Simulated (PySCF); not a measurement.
# Spin states and ions at one geometry of [Pb(CH3)3]−

PySCF 2.14.0, RKS PBE, Pb def2-SVP with ECP60, C def2-SVP, H def2-SVP; non-relativistic Hamiltonian with scalar-relativistic core potentials where named; density fitting; no spin-orbit coupling; singlets restricted, open shells unrestricted. The geometry is relaxed for charge -1, singlet, vacuum:

```xyz
13

Pb    0.0000    0.0000    0.6976
C     1.9907    0.0000   -0.6487
H     1.7119    0.0000   -1.7251
H     2.6108    0.9009   -0.4440
H     2.6108   -0.9009   -0.4440
C    -0.9954    1.7240   -0.6487
H    -0.8559    1.4826   -1.7251
H    -2.0856    1.8106   -0.4440
H    -0.5253    2.7115   -0.4440
C    -0.9954   -1.7240   -0.6487
H    -0.8559   -1.4826   -1.7251
H    -0.5252   -2.7115   -0.4440
H    -2.0856   -1.8106   -0.4440
```

Energies count from the relaxed state; an electron taken off or put on is at rest in vacuum. Charges and spins are Mulliken's.

| state | energy (eV) | spin squared | charge on Pb1 (e) | spin on Pb1 (e) | dipole about the centre of mass (D) |
| --- | --- | --- | --- | --- | --- |
| charge -1, singlet, vacuum | 0.00 | 0.00 | 0.06 | 0.00 | 1.97 |
| charge 0, doublet, vacuum | 2.02 | 0.75 | 0.44 | 0.51 | 0.78 |

What does the state charge -1, triplet, vacuum give?

energy (eV) 3.84, spin squared 2.00, charge on Pb1 (e) -0.24, spin on Pb1 (e) 1.44, dipole about the centre of mass (D) 1.03.

With an electron taken off (doublet) the charges change, summed by element, by Pb +0.39 e, C -0.02 e, H +0.63 e. The vertical ionisation energy is 2.02 eV, against −ε(HOMO) = -0.58 eV of the relaxed state. The level lies 2.6 eV too high, as is usual for semilocal functionals and global hybrids, which keep a self-interaction error.

Open shells may have lower solutions than those found. The basis has no diffuse functions, which an anion needs.

Run times: 4 timed runs behind this (inputs of 13 atoms) took 4.5 to 36 s of wall time each, on 2 threads of Arm Neoverse V2. The hosts were shared with other jobs, which can slow a run.
